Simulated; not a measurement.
Cu(CO)(vinyl) (C3H3CuO). Charge 0, multiplicity 1. Geometry r2SCAN-D4/def2-SVP.

```xyz
8

Cu   -0.382   -0.852   -0.613
C    -1.554   -2.106   -1.174
O    -2.298   -2.893   -1.528
C     0.835    0.473   -0.022
C     0.595    1.341    0.983
H     1.826    0.589   -0.495
H    -0.348    1.347    1.548
H     1.325    2.101    1.302
```

LC-ωPBE has ω = 0.4 bohr⁻¹.

(1) Estimate the orbital energies around the gap (eV) with PBE-D4/def2-SVP, PBE-D4/def2-TZVP, PBE-D4/def2-TZVPD, r2SCAN-D4/def2-TZVP, LC-ωPBE/def2-TZVP.

## Answers

(1) 
```tsv
orbital	PBE-D4/def2-SVP	PBE-D4/def2-TZVP	PBE-D4/def2-TZVPD	r2SCAN-D4/def2-TZVP	LC-ωPBE/def2-TZVP
HOMO−9	-12.13	-12.30	-12.32	-12.82	-17.43
HOMO−8	-10.11	-10.32	-10.36	-10.72	-14.80
HOMO−7	-8.75	-8.95	-8.99	-9.29	-13.22
HOMO−6	-7.67	-7.83	-7.85	-7.99	-12.26
HOMO−5	-7.40	-7.55	-7.57	-7.72	-11.91
HOMO−4	-7.25	-7.40	-7.42	-7.58	-11.86
HOMO−3	-6.85	-7.11	-7.13	-7.31	-11.86
HOMO−2	-6.85	-7.11	-7.13	-7.31	-11.69
HOMO−1	-5.73	-5.95	-6.00	-6.09	-9.49
HOMO	-5.49	-5.73	-5.76	-5.86	-9.43
LUMO	-3.09	-3.24	-3.30	-3.09	0.03
LUMO+1	-3.08	-3.23	-3.29	-3.09	0.07
LUMO+2	-0.19	-0.53	-0.67	-0.26	1.93
LUMO+3	0.18	0.01	-0.15	0.49	3.08
LUMO+4	1.87	1.22	0.06	1.78	4.33
LUMO+5	2.17	1.44	0.27	2.06	4.65
```

Wall times with 8 atoms in the input: PBE-D4/def2-SVP single point, 0.95 s; LC-wPBE/def2-TZVP single point, 1.9 s; PBE-D4/def2-TZVP single point, 1.9 s; PBE-D4/def2-TZVPD single point, 2.2 s; r2SCAN-D4/def2-TZVP single point, 3.6 s. They ran on 4 threads of Arm Neoverse V2. The times give a sense of scale, and aren't a controlled comparison. The hosts were shared, and the program was a development build.
